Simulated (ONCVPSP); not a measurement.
PBE ONCV dataset for H, fully relativistic all-electron reference.

The input file (ONCVPSP 4.0.1):

```
# ATOM AND REFERENCE CONFIGURATION
# atsym  z   nc   nv     iexc    psfile
  H 1.00    0    1        4      upf
#
#   n    l    f
    1    0    1.00
#
# PSEUDOPOTENTIAL AND OPTIMIZATION
# lmax
    1
#
#   l,   rc,      ep,       ncon, nbas, qcut
    0    1.45    0.00    4    9    9.20
    1    1.40    0.04    3    7    5.50
#
# LOCAL POTENTIAL
# lloc, lpopt,  rc(5),   dvloc0
    4    5    1.25    1.00
#
# VANDERBILT-KLEINMAN-BYLANDER PROJECTORs
# l, nproj, debl
    0    2    1.70
    1    2    3.00
#
# MODEL CORE CHARGE
# icmod, fcfact, rcfact
    0    0.00    0.00
#
# LOG DERIVATIVE ANALYSIS
# epsh1, epsh2, depsh
   -2.00    5.00    0.02
#
# OUTPUT GRID
# rlmax, drl
    6.00    0.01
#
# TEST CONFIGURATIONS
# ncnf
    1
# nvcnf
#   n    l    f
    1
    1    0    0.50
#
```

Command:

```bash
oncvpspr.x < H.dat > H.out
```

Output (shortened: citation, most of the input echo, consistency checks and plot data are left out):

```
ONCVPSP  (Optimized Norm-Conservinng Vanderbilt PSeudopotential)
relativistic version 4.0.1

#   n    l    f        energy (Ha)
    1    0    1.00    -2.3860181D-01

Reference configufation results
  iterations    20
  all-electron total energy (Ha)   -4.58934600D-01

Begin loop to  construct optimized pseudo wave functions
and semi-local pseudopoentials for all angular momenta

   Wellstate for l =  0  n =  3 kap= -1
     eigenvalue =   1.4614
     asymptotic potential =   1.9614
     half-point radius =  4.0232

Calculating optimized projector #   1

 for l=   0

    Fraction of norm inside rc  0.508918
    Optimizing pswf for qcut=   9.20 a_B^-1,  ecut=  42.32 Ha
    Residual kinetic energy error=  3.98D-09 Ha

    Energy error per electron        Cutoff
         Ha          eV             Ha
         0.01000     0.27211        7.89
         0.00100     0.02721       15.33
         0.00010     0.00272       22.41
         0.00001     0.00027       28.32

Calculating optimized projector #   2

 for l=   0

    Fraction of norm inside rc  0.107110
    Optimizing pswf for qcut=   9.20 a_B^-1,  ecut=  42.32 Ha
    Residual kinetic energy error=  2.71D-08 Ha

    Energy error per electron        Cutoff
         Ha          eV             Ha
         0.01000     0.27211        8.82
         0.00100     0.02721       16.59
         0.00010     0.00272       24.21
         0.00001     0.00027       30.55

   Wellstate for l =  1  n =  2 kap= -2
     eigenvalue =   0.0400
     asymptotic potential =   0.5400
     half-point radius = 19.5619

   Wellstate for l =  1  n =  4 kap= -2
     eigenvalue =   3.0400
     asymptotic potential =   3.5400
     half-point radius =  3.3694

Calculating optimized projector #   1

 for l=   1

    Fraction of norm inside rc  0.005255
    Optimizing pswf for qcut=   5.50 a_B^-1,  ecut=  15.13 Ha
    Residual kinetic energy error=  1.57D-07 Ha

    Energy error per electron        Cutoff
         Ha          eV             Ha
         0.01000     0.27211        0.28
         0.00100     0.02721        1.05
         0.00010     0.00272        3.15
         0.00001     0.00027        7.03

Calculating optimized projector #   2

 for l=   1

    Fraction of norm inside rc  0.140965
    Optimizing pswf for qcut=   5.50 a_B^-1,  ecut=  15.13 Ha
    Residual kinetic energy error=  1.97D-04 Ha

    Energy error per electron        Cutoff
         Ha          eV             Ha
         0.01000     0.27211        6.37
         0.00100     0.02721       10.66
         0.00010     0.00272       16.44
         0.00001     0.00027       34.52

   Wellstate for l =  1  n =  2 kap=  1
     eigenvalue =   0.0400

   Wellstate for l =  1  n =  4 kap=  1
     eigenvalue =   3.0400

Calculating optimized projector #   1

 for l=   1

    Fraction of norm inside rc  0.005255
    Optimizing pswf for qcut=   5.50 a_B^-1,  ecut=  15.13 Ha
    Residual kinetic energy error=  1.57D-07 Ha

    Energy error per electron        Cutoff
         Ha          eV             Ha
         0.01000     0.27211        0.28
         0.00100     0.02721        1.05
         0.00010     0.00272        3.15
         0.00001     0.00027        7.04

Calculating optimized projector #   2

 for l=   1

    Fraction of norm inside rc  0.140970
    Optimizing pswf for qcut=   5.50 a_B^-1,  ecut=  15.13 Ha
    Residual kinetic energy error=  1.97D-04 Ha

    Energy error per electron        Cutoff
         Ha          eV             Ha
         0.01000     0.27211        6.37
         0.00100     0.02721       10.66
         0.00010     0.00272       16.44
         0.00001     0.00027       34.53

Construct Vanderbilt / Kleinmman-Bylander projectors

B matrix Hermiticity error, ll=  0  kap= -1
   1   2   -2.6432D-05

  Orthonormal projector coefficients -2.4971E+00 -6.8685E-01

B matrix Hermiticity error, ll=  1  kap= -2
   1   2   -8.0122D-06

  Orthonormal projector coefficients -1.1473E+00 -2.6174E-01

B matrix Hermiticity error, ll=  1  kap=  1
   1   2   -8.0127D-06

  Orthonormal projector coefficients -1.1476E+00 -2.6177E-01

 Orthonormal scalar projector coefficients, l =  1
 -1.1474E+00 -2.6175E-01 -3.4029E-09 -1.1078E-10

 Orthonormal spin-orbit projector coefficients, l =  1
  2.3919E-04  4.4609E-05 -3.3338E-05 -1.2731E-06

Pseudoatom total energy   -0.458408

Diagnostic tests using Vanderbilt-Kleinman-Bylander pseudopotentials
  relativistic with J = L +/- 1/2 projectors

   l  kap   rcore       rmatch      e in        delta e    norm test   slope test

   0  -1   1.4523735   1.4964707  -0.2386018  -0.0000011   1.0000103   1.0000169
   0  -1   1.4523735   1.4964707   1.4613982   0.0000033   1.0000461   1.0000461

   1  -2   1.4011687   1.4437112   0.0400000  -0.0000211   1.0000201   1.0000201
   1   1   1.4011687   1.4437112   0.0399993  -0.0000200   1.0000203   1.0000203
   1  -2   1.4011687   1.4437112   3.0400000   0.0000091   1.0000956   1.0000956
   1   1   1.4011687   1.4437112   3.0399755   0.0000092   1.0000957   1.0000957

Diagnostic tests using Vanderbilt-Kleinman-Bylander pseudopotentials
  relativistic with scalar and spin-orbit non-local projectors

   l  kap   rcore       rmatch      e in        delta e    norm test   slope test

   0  -1   1.4523735   1.4964707  -0.2386018  -0.0000011   1.0000103   1.0000169
   0  -1   1.4523735   1.4964707   1.4613982   0.0000033   1.0000461   1.0000461

   1  -2   1.4011687   1.4437112   0.0400000  -0.0000211   1.0000201   1.0000201
   1   1   1.4011687   1.4437112   0.0399993  -0.0000200   1.0000203   1.0000203
   1  -2   1.4011687   1.4437112   3.0400000   0.0000091   1.0000956   1.0000956
   1   1   1.4011687   1.4437112   3.0399755   0.0000092   1.0000957   1.0000957

Ghost test for J = L + 1/2

 Testing for bound ghosts
   n   l    E NL Schr. Eq   E Basis Diag.   E Cutoff

   1   0       -0.238603       -0.223036    164.72

 Testing for highly-localized positive-energy ghosts
       l    <radius>/rc     E Basis Diag.   E Cutoff

Ghost test for J = L - 1/2

 Testing for bound ghosts
   n   l    E NL Schr. Eq   E Basis Diag.   E Cutoff

   1   0       -0.238603       -0.223036    164.72

 Testing for highly-localized positive-energy ghosts
       l    <radius>/rc     E Basis Diag.   E Cutoff

Test configuration 0

   n   l kap    f        eae           eps        diff
   1   0  -1  1.0000   -0.23860181   -0.23860291   -1.10E-06

    Total energies and differences
      AE_ref= -4.58934600E-01  AE_tst= -4.58934600E-01  dif=  0.00E+00
      PS_ref= -4.58408038E-01  PS_tst= -4.58408038E-01  dif= -4.61E-15
      PSP excitation error=  4.61E-15

Test configuration 1

   n   l kap    f        eae           eps        diff
   1   0  -1  0.5000   -0.46601318   -0.46562611    3.87E-04

    Total energies and differences
      AE_ref= -4.58934600E-01  AE_tst= -2.83946892E-01  dif=  1.75E-01
      PS_ref= -4.58408038E-01  PS_tst= -2.83493805E-01  dif=  1.75E-01
      PSP excitation error=  7.35E-05
```

The run took about 1.9 s on one core of a shared server CPU.
